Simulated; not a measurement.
Mt I, configuration [Rn] 5f14 6d7 7s2 (a chosen configuration; the ground configuration is not known). Calculated with a radial shooting solver on a logarithmic mesh with Libxc functionals: scalar-relativistic Kohn-Sham, TASK exchange with Perdew-Wang LDA correlation, spin-unpolarised, spherical densities, finite nucleus; meta-GGA in the generalised Kohn-Sham scheme; Fermi nuclear charge, rms radius 6.02 fm (estimated from 0.836 A^(1/3) + 0.57 fm).

Local quantities along the radius. ELF = 1/(1 + alpha^2) is the electron localisation function; alpha = (tau - tau_W)/tau_unif compares the Pauli kinetic energy density with that of the uniform gas; -r V(r) is the screened charge that the Kohn-Sham potential presents (atomic units); s = |grad rho|/(2 (3 pi^2)^(1/3) rho^(4/3)) is the reduced gradient. tau is taken from the large components.

r (bohr),ELF,alpha,-r V(r),s
0.0005377,1.000,0.01198,108.8,1.280
0.0007346,1.000,0.01457,108.6,1.100
0.001004,1.000,0.01833,108.3,0.9595
0.001371,0.999,0.02407,107.9,0.8545
0.001873,0.999,0.03340,107.5,0.7822
0.002559,0.998,0.04976,106.8,0.7402
0.003496,0.993,0.08123,106.0,0.7273
0.004776,0.978,0.1484,105.0,0.7420
0.006524,0.914,0.3062,103.8,0.7754
0.008913,0.686,0.6762,102.0,0.7838
0.01218,0.385,1.263,99.65,0.6564
0.01664,0.368,1.309,96.89,0.3931
0.02273,0.615,0.7909,93.36,0.2850
0.03105,0.754,0.5716,88.98,0.3674
0.04242,0.595,0.8245,83.67,0.4768
0.05795,0.348,1.369,77.25,0.3416
0.07917,0.576,0.8575,70.02,0.1975
0.1082,0.671,0.7003,61.83,0.3587
0.1478,0.348,1.368,52.81,0.3523
0.2019,0.581,0.8491,43.74,0.1692
0.2758,0.663,0.7124,34.84,0.4159
0.3737,0.293,1.552,26.61,0.4316
0.5106,0.601,0.8140,19.39,0.2245
0.6975,0.568,0.8713,13.08,0.4260
0.9529,0.451,1.102,8.331,0.4936
1.302,0.510,0.9809,5.132,0.5675
1.779,0.450,1.107,3.044,0.6904
2.43,0.436,1.137,1.917,0.8770
3.319,0.353,1.355,1.181,1.490
4.535,0.102,2.964,-0.2047,3.287
6.195,0.006,13.06,0.1499,8.707
8.464,0.000,119.8,0.1130,31.18

On this mesh the ELF has minima near r = 0.014, 0.058, 0.15, 0.37, 0.95 bohr, which separate the shells, and maxima near 0.031 (0.75), 0.092 (0.68), 0.23 (0.70), 0.60 (0.64), 1.3 (0.51), 2.4 (0.44).

Self-consistent cycle (total energy in hartree, residual of the potential): 1: -43582.89533, 2e+01; 2: -43590.10038, 2e+01; 3: -43592.60172, 3e+00; 4: -43592.96223, 4e-01; 5: -43593.12729, 4e-02; 6: -43593.13534, 5e-03; 7: -43593.13623, 2e-03; 8: -43593.13616, 4e-04; 9: -43593.13615, 2e-04; 10: -43593.13614, 3e-04; 11: -43593.13615, 9e-05; 12: -43593.13615, 1e-05.

Cost: the calculation behind this took 0.18 s of wall time on one thread (processor not recorded).
